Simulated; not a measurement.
The numbers below are computed, except where a source is named.
Charge is removed step by step from the 7s1/2 level of Ds, starting from [Rn] 5f14 6d9 7s1. Code: a radial shooting solver on a logarithmic mesh with Libxc functionals. Model: Dirac Kohn-Sham, PBEsol, spin-unpolarised, spherical densities, point nucleus; open shells fill j = l - 1/2 first.

removed (e)  E - E(0) (eV)  eigenvalue (eV)  E minus straight line (eV)
0                    0.000           -8.161                       0.000
0.1                  0.853           -8.894                      -0.342
0.2                  1.779           -9.637                      -0.610
0.3                  2.780          -10.388                      -0.804
0.4                  3.857          -11.148                      -0.922
0.5                  5.010          -11.915                      -0.963
0.6                  6.240          -12.690                      -0.928
0.7                  7.549          -13.473                      -0.814
0.8                  8.935          -14.262                      -0.622
0.9                 10.401          -15.058                      -0.351
1                   11.947          -15.861                       0.000

Removing the whole electron costs 11.947 eV by Delta-SCF, against 8.161 eV from minus the eigenvalue at the starting occupation. Slater's transition state (half an electron removed) gives 11.915 eV. Integrating minus the eigenvalue over the occupation (Janak's theorem) gives 11.947 eV. The mean slope of the eigenvalue, de/dn, is 7.70 eV per electron.

Time and hardware: 11 timed runs behind this took 0.18 to 0.19 s of wall time each (median 0.19 s), on one thread (processor not recorded).
